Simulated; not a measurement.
Born–Oppenheimer molecular dynamics of Cl2GaH3 (6 atoms, charge 0, multiplicity 1). It starts at the highest image of a converged band, a first-order saddle point between two minima.

Computed with RKS BLYP-D4/def2-SVP.

```json
{"ensemble": "NVE (velocity Verlet)", "time step": "0.5 fs", "steps asked": "200", "starting velocities drawn for": "100 K", "seed": "7766"}
```

Frames 5 fs apart, positions in Å.

Velocities at 15.0 fs (Å/ps):

```
Ga 0.19 -0.47 -0.28
Cl 0.35 0.34 0.75
H -5.87 12.86 5.60
Cl -0.36 0.24 -0.41
H -1.93 0.04 -19.15
H -5.13 -0.60 21.12
```

```xyz
6
Properties=species:S:1:pos:R:3 time_fs=15.0 energy_less_start_eV=-0.008 T=115
Ga -0.020 -0.367 -0.122
Cl -0.103 0.028 2.372
H 1.423 0.164 -0.420
Cl -1.939 0.221 -0.983
H -0.260 -1.892 0.491
H -0.278 -1.170 1.771
6
Properties=species:S:1:pos:R:3 time_fs=20.0 energy_less_start_eV=-0.066 T=227
Ga -0.019 -0.370 -0.125
Cl -0.102 0.031 2.379
H 1.383 0.245 -0.414
Cl -1.941 0.223 -0.985
H -0.251 -1.881 0.377
H -0.306 -1.214 1.887
6
Properties=species:S:1:pos:R:3 time_fs=25.0 energy_less_start_eV=-0.137 T=365
Ga -0.018 -0.375 -0.130
Cl -0.102 0.035 2.390
H 1.333 0.362 -0.445
Cl -1.942 0.227 -0.988
H -0.206 -1.901 0.262
H -0.321 -1.228 2.050
6
Properties=species:S:1:pos:R:3 time_fs=30.0 energy_less_start_eV=-0.211 T=508
Ga -0.017 -0.382 -0.137
Cl -0.102 0.039 2.406
H 1.253 0.495 -0.488
Cl -1.944 0.233 -0.990
H -0.119 -1.956 0.168
H -0.331 -1.231 2.259
6
Properties=species:S:1:pos:R:3 time_fs=35.0 energy_less_start_eV=-0.261 T=604
Ga -0.015 -0.389 -0.148
Cl -0.103 0.044 2.425
H 1.140 0.616 -0.510
Cl -1.947 0.241 -0.993
H 0.011 -1.966 0.090
H -0.348 -1.264 2.497
6
Properties=species:S:1:pos:R:3 time_fs=40.0 energy_less_start_eV=-0.283 T=647
Ga -0.013 -0.398 -0.161
Cl -0.106 0.047 2.447
H 1.037 0.723 -0.497
Cl -1.951 0.249 -0.994
H 0.162 -1.938 0.034
H -0.348 -1.184 2.751
6
Properties=species:S:1:pos:R:3 time_fs=45.0 energy_less_start_eV=-0.259 T=601
Ga -0.010 -0.406 -0.177
Cl -0.108 0.051 2.471
H 0.970 0.813 -0.438
Cl -1.956 0.257 -0.995
H 0.309 -1.938 0.005
H -0.358 -1.135 3.013
6
Properties=species:S:1:pos:R:3 time_fs=50.0 energy_less_start_eV=-0.234 T=553
Ga -0.006 -0.413 -0.195
Cl -0.112 0.053 2.498
H 0.932 0.860 -0.329
Cl -1.962 0.263 -0.994
H 0.420 -1.936 -0.017
H -0.356 -1.010 3.211
6
Properties=species:S:1:pos:R:3 time_fs=55.0 energy_less_start_eV=-0.214 T=514
Ga -0.002 -0.418 -0.215
Cl -0.115 0.057 2.526
H 0.922 0.862 -0.187
Cl -1.968 0.266 -0.992
H 0.466 -1.902 -0.051
H -0.362 -0.897 3.382
6
Properties=species:S:1:pos:R:3 time_fs=60.0 energy_less_start_eV=-0.202 T=491
Ga 0.003 -0.422 -0.235
Cl -0.119 0.062 2.557
H 0.938 0.842 -0.038
Cl -1.973 0.267 -0.990
H 0.452 -1.908 -0.108
H -0.381 -0.809 3.515
6
Properties=species:S:1:pos:R:3 time_fs=65.0 energy_less_start_eV=-0.203 T=493
Ga 0.007 -0.424 -0.256
Cl -0.122 0.068 2.591
H 0.959 0.800 0.086
Cl -1.977 0.265 -0.986
H 0.388 -1.968 -0.194
H -0.406 -0.706 3.579
6
Properties=species:S:1:pos:R:3 time_fs=70.0 energy_less_start_eV=-0.210 T=506
Ga 0.012 -0.426 -0.276
Cl -0.125 0.075 2.625
H 0.976 0.736 0.159
Cl -1.978 0.262 -0.982
H 0.275 -1.991 -0.312
H -0.466 -0.670 3.670
```

Of the whole run (100 fs, mean temperature of the second half 502 K): The conserved energy stayed within 0.018 meV per atom of its start (net change 0.0088 meV per atom), so the integration is sound. The kinetic energy rose, since the run started high on the potential surface and went downhill. It ends in pieces (ClGaH2 + ClH), so much of that is their flight and rotation, not heat. A run of 0.1 ps of so small a system gives no equilibrium averages. The orbitals stay closed-shell, which can raise the energy where a bond breaks towards radicals; this wasn't checked here.

Run time: 3.1 min on 2 threads of Arm Neoverse V2, with other jobs on the host, peak memory 0.13 GiB.
